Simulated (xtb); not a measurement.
xtb input:

```bash
xtb mol.xyz --gfn 2 --sp --chrg -1 --uhf 0
```
mol.xyz:
```
3

B     -0.00000000    -0.00000000    -0.58802645
N      0.00000000     0.00000000     0.67320420
H     -0.00000000    -0.00000000    -1.77229712
```

Problem. Predict the final energy.

Solution. -4.77403 Eh (GFN2-xTB).
